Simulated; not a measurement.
Nudged elastic band run: C₅H₁₀Sn

Input file:

```yaml
crystal:
  periodic: [false, false, false]
  atoms:
    - { symbol: C, position_ang: [1.549555, -2.677218, 0.646389] }
    - { symbol: C, position_ang: [1.295668, -1.440564, 0.971103] }
    - { symbol: C, position_ang: [1.03057, -0.203865, 1.263376] }
    - { symbol: Sn, position_ang: [0.022288, 1.119542, -0.117093] }
    - { symbol: C, position_ang: [-0.217134, 0.104632, -2.007258] }
    - { symbol: C, position_ang: [-1.890265, 1.682924, 0.72389] }
    - { symbol: H, position_ang: [2.480846, -2.946838, 0.162665] }
    - { symbol: H, position_ang: [0.840111, -3.46728, 0.861714] }
    - { symbol: H, position_ang: [1.329387, 0.160369, 2.243556] }
    - { symbol: H, position_ang: [0.994859, 2.524955, -0.304207] }
    - { symbol: H, position_ang: [-0.78305, -0.817482, -1.87137] }
    - { symbol: H, position_ang: [-0.750758, 0.741312, -2.714126] }
    - { symbol: H, position_ang: [0.755844, -0.146715, -2.43007] }
    - { symbol: H, position_ang: [-2.412214, 2.372475, 0.058676] }
    - { symbol: H, position_ang: [-2.513474, 0.799236, 0.867598] }
    - { symbol: H, position_ang: [-1.755134, 2.171717, 1.689658] }
basis:
  gaussian: { orbitals: def2-SVP }
hamiltonian:
  xc: hf
neb:
  order_check: false
  images: 7
  f_tol: 0.05
  max_iterations: 46
  initial_path: idpp
  final_atoms:
    - { symbol: C, position_ang: [2.43275901, -2.17028128, 1.40074754] }
    - { symbol: C, position_ang: [1.26396783, -1.7096626, 1.05472702] }
    - { symbol: C, position_ang: [0.11496521, -1.22428536, 0.69507438] }
    - { symbol: Sn, position_ang: [-0.08466175, 0.68491595, -0.29792492] }
    - { symbol: C, position_ang: [-0.80093895, 0.36862798, -2.31427613] }
    - { symbol: C, position_ang: [-1.49276941, 1.89676938, 0.80993142] }
    - { symbol: H, position_ang: [2.85388468, -1.94989117, 2.37551351] }
    - { symbol: H, position_ang: [3.00955949, -2.79062337, 0.72382276] }
    - { symbol: H, position_ang: [-0.77496, -1.81379166, 0.91092188] }
    - { symbol: H, position_ang: [1.46409204, 1.41965659, -0.32068719] }
    - { symbol: H, position_ang: [-1.77246684, -0.12801215, -2.29833903] }
    - { symbol: H, position_ang: [-0.90890674, 1.3211958, -2.83559612] }
    - { symbol: H, position_ang: [-0.1019042, -0.25581249, -2.87215569] }
    - { symbol: H, position_ang: [-1.61474299, 2.87114854, 0.33424083] }
    - { symbol: H, position_ang: [-2.46733255, 1.40714834, 0.84672819] }
    - { symbol: H, position_ang: [-1.14344583, 2.05009749, 1.83177254] }
```

Launched with:

```bash
$ dft run input.yaml --threads 2 --pin off --max-ram 3072MiB --backend cpu --events-out ev --progress --plain --runs-dir out
```

Output, in part (warnings, iteration lines, the closing report on the highest movable image, with atoms numbered from 0):

```
NEB end point (image 0): max|allowed force component| = 8.964e-3 eV/Å (the criterion of neb.relax_end_points is 1.000e-2)
NEB end point (image 8): max|allowed force component| = 4.494e-2 eV/Å (the criterion of neb.relax_end_points is 1.000e-2)
NEB iter   1: max|band force component| = 2.082e0 eV/Å  barrier→ = 0.3836 eV  barrier← = 0.3750 eV  Δτ_max = 0.2000 Å  (340 SCF iters)
NEB iter   2: max|band force component| = 2.155e0 eV/Å  barrier→ = 0.4029 eV  barrier← = 0.3943 eV  Δτ_max = 0.1005 Å  (241 SCF iters)
NEB iter   3: max|band force component| = 1.285e0 eV/Å  barrier→ = 0.1961 eV  barrier← = 0.1875 eV  Δτ_max = 0.1000 Å  (240 SCF iters)
NEB iter   4: max|band force component| = 9.693e-1 eV/Å  barrier→ = 0.1436 eV  barrier← = 0.1351 eV  Δτ_max = 0.1005 Å  (245 SCF iters)
NEB iter   5: max|band force component| = 7.104e-1 eV/Å  barrier→ = 0.1121 eV  barrier← = 0.1035 eV  Δτ_max = 0.1007 Å  (246 SCF iters)
NEB iter   6: max|band force component| = 7.002e-1 eV/Å  barrier→ = 0.0937 eV  barrier← = 0.0852 eV  Δτ_max = 0.0504 Å  (240 SCF iters)
NEB iter   7: max|band force component| = 5.054e-1 eV/Å  barrier→ = 0.0604 eV  barrier← = 0.0518 eV  Δτ_max = 0.0504 Å  (245 SCF iters)
NEB iter   8: max|band force component| = 3.664e-1 eV/Å  barrier→ = 0.0403 eV  barrier← = 0.0318 eV  CI = image 5  Δτ_max = 0.0503 Å  (249 SCF iters)
NEB iter   9: max|band force component| = 3.176e-1 eV/Å  barrier→ = 0.0342 eV  barrier← = 0.0256 eV  CI = image 5  Δτ_max = 0.0501 Å  (254 SCF iters)
NEB iter  10: max|band force component| = 2.607e-1 eV/Å  barrier→ = 0.0307 eV  barrier← = 0.0222 eV  CI = image 5  Δτ_max = 0.0501 Å  (249 SCF iters)
NEB iter  11: max|band force component| = 3.297e-1 eV/Å  barrier→ = 0.0274 eV  barrier← = 0.0189 eV  CI = image 5  Δτ_max = 0.0251 Å  (250 SCF iters)
NEB iter  12: max|band force component| = 1.472e-1 eV/Å  barrier→ = 0.0256 eV  barrier← = 0.0171 eV  CI = image 5  Δτ_max = 0.0496 Å  (243 SCF iters)
NEB iter  13: max|band force component| = 3.181e-1 eV/Å  barrier→ = 0.0240 eV  barrier← = 0.0155 eV  CI = image 5  Δτ_max = 0.0250 Å  (241 SCF iters)
NEB iter  14: max|band force component| = 1.191e-1 eV/Å  barrier→ = 0.0231 eV  barrier← = 0.0146 eV  CI = image 5  Δτ_max = 0.0292 Å  (235 SCF iters)
NEB iter  15: max|band force component| = 6.726e-2 eV/Å  barrier→ = 0.0225 eV  barrier← = 0.0139 eV  CI = image 5  Δτ_max = 0.0231 Å  (237 SCF iters)
NEB iter  16: max|band force component| = 4.585e-2 eV/Å  barrier→ = 0.0222 eV  barrier← = 0.0136 eV  CI = image 5  Δτ_max = 0.0000 Å  (484 SCF iters)
Total energy: -11109.98560058 eV, -408.2844402028 hartree
Atom 0 at     2.564030    -2.248505     0.570724 Å, force     0.002638     0.013779     0.010045 eV/Å
Atom 1 at     1.568447    -1.467466     0.884101 Å, force    -0.004477    -0.016072     0.007618 eV/Å
Atom 2 at     0.580134    -0.673797     1.162867 Å, force    -0.004362     0.023160    -0.022632 eV/Å
Atom 3 at    -0.149371     0.820223    -0.222811 Å, force     0.003989    -0.002687     0.002340 eV/Å
Atom 4 at    -1.076622    -0.151880    -1.916753 Å, force    -0.000276     0.002110     0.002857 eV/Å
Atom 5 at    -1.574665     2.048832     0.843931 Å, force    -0.002338    -0.006900     0.002746 eV/Å
Atom 6 at     3.585259    -1.966325     0.797662 Å, force    -0.000992    -0.000647    -0.004791 eV/Å
Atom 7 at     2.394335    -3.203133     0.087329 Å, force    -0.004006     0.001878    -0.004564 eV/Å
Atom 8 at     0.105031    -0.772732     2.135923 Å, force     0.005769    -0.015735     0.011156 eV/Å
Atom 9 at     1.176877     1.771114    -0.755311 Å, force     0.001788    -0.001982     0.000930 eV/Å
Atom 10 at    -1.927613    -0.750918    -1.590013 Å, force    -0.001340    -0.000933     0.000317 eV/Å
Atom 11 at    -1.427214     0.587058    -2.638837 Å, force     0.000362     0.000054    -0.000234 eV/Å
Atom 12 at    -0.360540    -0.808631    -2.411899 Å, force     0.000654    -0.001799     0.000160 eV/Å
Atom 13 at    -1.971045     2.830184     0.194043 Å, force     0.000700    -0.000066    -0.001835 eV/Å
Atom 14 at    -2.408038     1.440024     1.198609 Å, force     0.000409     0.003229    -0.003001 eV/Å
Atom 15 at    -1.101905     2.523152     1.704937 Å, force     0.001482     0.002609    -0.001112 eV/Å
Dipole moment:    -0.168041     0.041905    -0.028125 e Å
```

The run converged. A vibrational analysis at the climbing image gives no mode beyond 40i cm⁻¹: the surface is too flat there to confirm a saddle point.

Final band (atoms are numbered from 1 in the order of the input):

| image | path coordinate (Å) | energy (kcal/mol) | dihedral C2–C3–Sn4–C5 (°) |
| --- | --- | --- | --- |
| 0 | 0.00 | 0.0 | -6 |
| 1 | 0.80 | 0.0 | 8 |
| 2 | 1.60 | 0.2 | 23 |
| 3 | 2.39 | 0.3 | 38 |
| 4 | 3.19 | 0.5 | 53 |
| 5 | 3.99 | 0.5 | 68 |
| 6 | 4.82 | 0.4 | 83 |
| 7 | 5.65 | 0.3 | 99 |
| 8 | 6.49 | 0.2 | 114 |

Time of the run: 5.9 min on 2 threads of Intel(R) Xeon(R) Platinum 8488C (Sapphire Rapids) (shared host), peak memory 0.46 GiB.
